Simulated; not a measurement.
Pulling on the Sn1–F3 bond in FHSn (SMILES [F][SnH]) (multiplicity 1 held, fragments rigid). Energies count from the point at 1.961 Å.
Geometry at that point (charge 0, multiplicity 1):
```tsv
atom	x (Å)	y (Å)	z (Å)
Sn	-0.0910	-0.1737	0.2189
H	-1.0351	-1.0891	-1.0004
F	0.6204	1.0860	-1.1050
```

R- and RO- levels are restricted; in cc, def2 and unpolarised 6-31G sets they are followed outwards from rest. U- levels take the lowest unrestricted solution at each point, which mixes spins at long bonds. Active spaces are followed from a long bond inwards. Levels need not reach the same state.

Correlated levels freeze the cores. Filled d and f shells under p-block atoms count as core.

Codes used: unnamed code (Gaussian orbitals). Values without a source in brackets are computed. In def2 rows elements past Kr take small-core potentials, without spin–orbit coupling.

```csv
level,energy at R = 6.275 Å (eV)
R-HF/def2-SVP,7.399
R-MP2/def2-SVP,6.439
R-SCS-MP2/def2-SVP,6.214
U-CCSD/def2-SVP,4.490
R-CCSD(T)/def2-SVP,-23.304
U-CCSD(T)/def2-SVP,4.564
"CASSCF(6,4)/def2-SVP",(withheld)
"SC-NEVPT2 on CASSCF(6,4)/def2-SVP",(withheld)
"FIC-MRCISD+Q on CASSCF(6,4)/def2-SVP",4.509
```

The R-CCSD(T) value of -23.304 eV is a failure of restricted coupled cluster at this long bond (T1 = 0.34, triples correction -1.06 hartree), not the bond's true energy.

Problem. Complete the blanks.

Solution. 
- CASSCF(6,4)/def2-SVP, energy at R = 6.275 Å (eV): 3.774
- SC-NEVPT2 on CASSCF(6,4)/def2-SVP, energy at R = 6.275 Å (eV): 4.933

Doubts at one or more of the structures used: a restricted determinant that unrestricted orbitals would lower (R-HF/def2-SVP, R-MP2/def2-SVP, R-SCS-MP2/def2-SVP, R-CCSD(T)/def2-SVP); a spin-contaminated determinant (U-CCSD/def2-SVP, U-CCSD(T)/def2-SVP); other coupled-cluster roots lie near (R-CCSD(T)/def2-SVP); T1 above 0.05 (R-CCSD(T)/def2-SVP); active orbitals that take no part (CASSCF(6,4)/def2-SVP, SC-NEVPT2 on CASSCF(6,4)/def2-SVP, FIC-MRCISD+Q on CASSCF(6,4)/def2-SVP).

The program is a code for electronic structure.
